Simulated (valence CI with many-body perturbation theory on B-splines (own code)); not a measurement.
**Bh75+: calculated level list**

Calculated by configuration interaction combined with many-body perturbation theory (CI+MBPT): four valence electrons over a frozen Dirac-Fock core [Ar] 3d10, radial functions for each j: 11 s, 11 p, 10 d, 8 f, 5 g, 2 h, with the one-electron correlation potential Σ1, the two-electron term Σ2, the three-electron term Σ3, Breit, model QED; selected CI, second order for the rest, scaled by the run's own slope (own B-spline code, finite nucleus).

No measured spectrum was set against this ion. As an estimate, large intervals hold to a few tenths of a per cent, small ones and those within an open d or f shell to about a per cent. Among the levels kept, up to 570 cm⁻¹ of a level comes from second order outside the variational space, and about a tenth of that is noise between levels of different J, which matters for small intervals.

Levels 91 to 135 of 170, with energies above the lowest level, (4s^2 4p1/2^2) J=0. "Leading %" is the weight of the configuration and term that name the level; weights of strongly mixed levels are sums over their largest components and can fall short. In the jj column 3d3/2^4 stands for four electrons in 3d with j = 3/2.

```csv
No.,Configuration,Term,J,E (× 10³ cm⁻¹),Leading %,g,Leading jj
91,4s 4p 4d2,3D°,1,17954,31,0.904,4s 4p1/2 4d3/2^2 (96 %)
92,4s 4p 4d2,3D°,2,17993,28,1.129,4s 4p1/2 4d3/2^2 (95 %)
93,4s2 4p 4f,1D,2,17995,56,1.046,4s^2 4p3/2 4f7/2 (96 %)
94,4p3 4d,3F°,4,18302,48,1.233,4p1/2^2 4p3/2 4d5/2 (92 %)
95,4p3 4d,3D°,2,18372,32,1.211,4p1/2^2 4p3/2 4d5/2 (92 %)
96,4p3 4d,3D°,3,18490,41,1.205,4p1/2^2 4p3/2 4d5/2 (89 %)
97,4p3 4d,3D°,1,18549,28,1.078,4p1/2^2 4p3/2 4d5/2 (90 %)
98,4s2 4d2,3F,4,18611,71,1.175,4s^2 4d5/2^2 (94 %)
99,4s2 4d2,1D,2,18641,47,1.188,4s^2 4d5/2^2 (97 %)
100,4s 4p 4d2,5G°,3,18726,26,1.082,4s 4p1/2 4d3/2 4d5/2 (79 %)
101,4s 4p 4d2,5G°,4,18747,21,1.057,4s 4p1/2 4d3/2 4d5/2 (75 %)
102,4s 4p 4d2,5D°,2,18756,23,1.175,4s 4p1/2 4d3/2 4d5/2 (87 %)
103,4s2 4d2,1S,0,18758,63,,4s^2 4d5/2^2 (98 %)
104,4s 4p 4d2,5P°,1,18786,35,1.764,4s 4p1/2 4d3/2 4d5/2 (96 %)
105,4s 4p 4d2,3H°,5,18837,22,1.095,4s 4p1/2 4d3/2 4d5/2 (70 %)
106,4s 4p 4d2,3H°,4,18884,26,0.977,4s 4p1/2 4d3/2 4d5/2 (82 %)
107,4s 4p2 4f,5G°,2,18900,25,0.935,4s 4p1/2 4p3/2 4f5/2 (77 %)
108,4s 4p2 4f,5G°,3,18904,32,1.036,4s 4p1/2 4p3/2 4f5/2 (70 %)
109,4s 4p2 4f,5F°,1,18917,70,0.279,4s 4p1/2 4p3/2 4f5/2 (94 %)
110,4s 4p 4d2,3G°,3,18921,35,0.998,4s 4p1/2 4d3/2 4d5/2 (78 %)
111,4s 4p2 4f,5G°,4,18963,25,1.145,4s 4p1/2 4p3/2 4f5/2 (60 %)
112,4s 4p 4d2,5G°,2,18971,10,0.990,4s 4p1/2 4d3/2 4d5/2 (79 %)
113,4s 4p2 4f,3G°,4,18989,32,1.107,4s 4p1/2 4p3/2 4f5/2 (77 %)
114,4s 4p2 4f,3F°,3,18994,16,1.134,4s 4p1/2 4p3/2 4f5/2 (50 %)
115,4s 4p 4d2,3D°,1,18996,46,0.929,4s 4p1/2 4d3/2 4d5/2 (86 %)
116,4s 4p 4d2,3P°,0,19020,49,,4s 4p1/2 4d3/2 4d5/2 (97 %)
117,4s 4p2 4f,3F°,2,19034,18,1.123,4s 4p1/2 4p3/2 4f5/2 (54 %)
118,4s 4p 4d2,3G°,3,19102,12,1.051,4s 4p1/2 4d3/2 4d5/2 (66 %)
119,4s 4p2 4f,3D°,1,19106,29,1.092,4s 4p1/2 4p3/2 4f5/2 (87 %)
120,4s 4p 4d2,5S°,2,19107,11,1.390,4s 4p1/2 4d3/2 4d5/2 (62 %)
121,4s 4p2 4f,3F°,3,19118,14,1.146,4s 4p1/2 4p3/2 4f5/2 (53 %)
122,4s 4p2 4f,3H°,5,19122,24,1.121,4s 4p1/2 4p3/2 4f5/2 (64 %)
123,4s 4p2 4f,3P°,0,19127,62,,4s 4p1/2 4p3/2 4f5/2 (98 %)
124,4s 4p 4d2,3F°,2,19146,7,1.129,4s 4p1/2 4d3/2 4d5/2 (49 %)
125,4s 4p 4d2,3F°,4,19158,14,1.168,4s 4p1/2 4d3/2 4d5/2 (41 %)
126,4s 4p2 4f,3G°,3,19161,52,0.924,4s 4p1/2 4p3/2 4f5/2 (84 %)
127,4s 4p2 4f,3F°,2,19211,23,0.904,4s 4p1/2 4p3/2 4f5/2 (72 %)
128,4s 4p 4d2,1P°,1,19223,14,1.119,4s 4p1/2 4d3/2 4d5/2 (77 %)
129,4s 4p2 4f,3F°,2,19230,33,1.027,4s 4p1/2 4p3/2 4f5/2 (46 %)
130,4s 4p2 4f,3H°,4,19247,30,1.001,4s 4p1/2 4p3/2 4f5/2 (61 %)
131,4s 4p2 4f,5F°,5,19249,48,1.295,4s 4p1/2 4p3/2 4f7/2 (98 %)
132,4s 4p3,3P°,2,19277,17,1.177,4s 4p1/2 4p3/2 4f5/2 (47 %)
133,4s 4p2 4f,3D°,1,19285,43,0.876,4s 4p1/2 4p3/2 4f5/2 (73 %)
134,4s 4p2 4f,3D°,3,19288,37,1.183,4s 4p1/2 4p3/2 4f7/2 (89 %)
135,4s 4p2 4f,3G°,4,19304,39,1.207,4s 4p1/2 4p3/2 4f7/2 (68 %)
```

Where two levels of one J and parity lie close, their mixing, g and order are uncertain.

The run behind this took 2.6 min on one thread of Arm Neoverse V1. The host was shared with other jobs, which can slow a run.
